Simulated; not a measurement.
All-electron atom: Bk3.75+ in 1s1.25 2s2 2p6 3s2 3p6 3d10 4s2 4p6 4d10 4f14 5s2 5p6 5d10 5f8 6s2 6p6 (fractional occupations, a model configuration). All-electron calculation, scalar-relativistic Kohn-Sham, PBE, spin-unpolarised, spherical densities, finite nucleus; Fermi nuclear charge, rms radius 5.82 fm (estimated from 0.836 A^(1/3) + 0.57 fm). Program: a radial shooting solver on a logarithmic mesh with Libxc functionals.

Normalised radial functions P(r) = r R(r), r in bohr:

r,4f,5p,6p
0.001925,0.0000,0.0197,0.0081
0.002568,0.0000,0.0308,0.0127
0.003425,0.0000,0.0477,0.0197
0.004604,0.0000,0.0742,0.0306
0.006141,0.0001,0.1122,0.0462
0.008257,0.0003,0.1673,0.0689
0.01101,0.0008,0.2383,0.0981
0.01469,0.0021,0.3221,0.1326
0.01975,0.0060,0.4046,0.1664
0.02634,0.0158,0.4449,0.1828
0.03541,0.0410,0.3861,0.1580
0.04723,0.0980,0.1761,0.0710
0.06299,0.2184,-0.1769,-0.0747
0.08469,0.4529,-0.5315,-0.2193
0.113,0.8205,-0.5720,-0.2313
0.1507,1.2921,-0.1051,-0.0326
0.2026,1.7267,0.6280,0.2662
0.2702,1.8656,0.8360,0.3220
0.3632,1.5750,0.0631,-0.0408
0.4844,1.0038,-1.0485,-0.4602
0.6461,0.4559,-1.4814,-0.3908
0.8687,0.1310,-1.0277,0.2368
1.159,0.0231,-0.4114,0.8246
1.545,0.0021,-0.0932,0.9338
2.078,0.0001,-0.0101,0.6189
2.771,0.0000,-0.0005,0.2589
3.726,0.0000,0.0000,0.0605
4.969,0.0000,0.0000,0.0072

4f: eigenvalue -552.78 eV, 0 radial nodes, <r> = 0.317 bohr, 90 % of the charge inside 0.487 bohr. 5p: eigenvalue -302.47 eV, 3 radial nodes at r = 0.0551, 0.157, 0.369 bohr, <r> = 0.670 bohr, 90 % of the charge inside 0.950 bohr. 6p: eigenvalue -61.604 eV, 4 radial nodes at r = 0.0549, 0.156, 0.354, 0.789 bohr, <r> = 1.57 bohr, 90 % of the charge inside 2.24 bohr.

Timing: the calculation behind this needed 0.16 s on one thread of Arm Neoverse V2. The host was shared with other jobs.
